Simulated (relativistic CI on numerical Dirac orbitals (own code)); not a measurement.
A reference radial Dirac CI calculation of U I gave the lowest total energy -27988.29981 Ha in 16 SCF steps, from this input:

```
atom U  Z=92  charge=0  electrons=92
nucleus A=238  rms_radius_fm=5.8571
hamiltonian dirac-coulomb  breit=on  qed=on  c_scale=1
orbitals kli  potential=per-configuration
slater_scale 1
correlation none
mixing on
grid step=0.0125 r_max=323.6
scf mixing=0.4 start=green max_iterations=150 tolerance=2e-08 node_fill=0.05
configurations
  [Rn] 5f3 6d 7s2
end
```

One setting was then changed, and the output read:

```
SCF 1: [Rn] 5f3 6d 7s2
 iter      energy (Ha)   residual   last orbital (Ha)
    1    -28037.028574   1.83e+00     -0.19527
    2    -28047.344479   7.81e-01     -0.19817
    3    -28050.875368   6.16e-01     -0.32691
    4    -28051.996970   2.21e-01     -0.33234
    5    -28052.130618   8.88e-02     -0.30135
    6    -28052.143716   1.52e-02     -0.26614
    7    -28052.143790   1.04e-02     -0.26231
    8    -28052.143741   3.84e-03     -0.25676
    9    -28052.143508   6.00e-05     -0.25518
   10    -28052.143499   6.42e-05     -0.25515
   11    -28052.143497   1.49e-05     -0.25516
   12    -28052.143497   3.35e-06     -0.25516
   13    -28052.143497   3.68e-07     -0.25516
   14    -28052.143497   1.38e-07     -0.25516
   15    -28052.143497   1.43e-08     -0.25516
orbital energies (Ha): 6s -1.8367  6p1/2 -1.1901  6p3/2 -0.8668  7s -0.2552  5f5/2 -0.2265  5f7/2 -0.1969  6d3/2 -0.1940  6d5/2 -0.1769
configuration averages (Ha): Dirac-Coulomb, Breit, QED
  5f3 6d                      -28052.143497   37.578697   26.435411
levels: no., configuration, term, J, E (cm-1), weight
   1 5f3 6d                 5L*  6                0.0  0.84
   2 5f3 6d                 5K*  5             1257.1  0.82
   3 5f3 6d                 5L*  7             3412.1  0.91
   4 5f3 6d                 5K*  6             4312.6  0.91
   5 5f3 6d                 5L*  8             6973.4  0.96
   6 5f3 6d                 5H*  3             7089.9  0.71
   7 5f3 6d                 5K*  7             7340.5  0.91
   8 5f3 6d                 3I*  5             7584.0  0.54
   9 5f3 6d                 3K*  6             8324.1  0.35
  10 5f3 6d                 5H*  4             8506.6  0.46
  11 5f3 6d                 5I*  4             9559.2  0.84
  12 5f3 6d                 3P*  0             9920.0  0.55
  13 5f3 6d                 5K*  8            10390.0  0.89
  14 5f3 6d                 5G*  2            10496.5  0.86
lowest total energy -27988.285711 Ha
end: converged
```

Which setting was changed?
A. SCF mixing
B. charge
C. node fill of the KLI weights
D. QED terms

C. The node fill of the KLI weights 0.01.
